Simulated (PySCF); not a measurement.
Li$_{2}$, charge +1, doublet, at a GFN2-xTB geometry (such geometries of metal compounds can be far from the true shape) (a state made from the parent by changing its charge; the spin is typed, not shown lowest); M06/cc-pVDZ (PySCF).

A correct input:

Input for PySCF:
```python
from pyscf import gto, scf, dft

mol = gto.Mole()
mol.atom = '''
    Li   -0.000000   -0.000000   -1.370322
    Li    0.000000    0.000000    1.370322
'''
mol.basis = 'cc-pvdz'
mol.charge = 1
mol.spin = 1
mol.verbose = 4
mol.build()

mf = dft.UKS(mol)
mf.xc = 'm06'
mf.kernel()
mf.analyze()
```

It converges to -14.81330 Eh.

Edit:
```diff
 mf.xc = 'm06'
-mf.kernel()
-mf.analyze()
+mf.kernel
+print('E =', mf.e_tot)
```

Question: What happens when this is run?

Answer: mf.kernel was named but not called. No SCF is run; the script ends without an error and prints an energy of 0.

Edit:
```diff
 mol.charge = 1
-mol.spin = 1
+mol.spin = 3
 mol.build()
```

Question: Predict the outcome of the edited job.

Answer: The spin was typed as 3, another state of the same parity. The run ends without an error, but with the wrong result: -12.66471 Eh against -14.81330 Eh for the correct input (2.15 Eh). Signs: electrons (alpha, beta) 4, 1 in place of 3, 2; <S^2> 3.75 in place of 0.75. The difference is so large because the cation has only one valence electron: the quartet can be made only by taking an electron out of the Li 1s core, so it is a core-excited state.

Edit:
```diff
 mf = dft.UKS(mol)
-mf.xc = 'm06'
+mf.functional = 'm06'
 mf.kernel()
```

Question: What does the program do after this edit?

Answer: The functional was set on a name that is no attribute, so the default LDA ran. The run ends without an error, but with the wrong result: -14.52561 Eh against -14.81330 Eh for the correct input (180.5 kcal/mol). Signs: functional in use LDA,VWN in place of m06.

Edit:
```diff
-mf = dft.UKS(mol)
+mf = dft.RKS(mol)
 mf.xc = 'm06'
```

Question: What does the program do after this edit?

Answer: A restricted method was typed for an open shell, so PySCF runs restricted open-shell Kohn-Sham (ROKS). The run ends without an error and gives nearly the same energy, 12.7 µEh from the correct input's -14.81330 Eh.
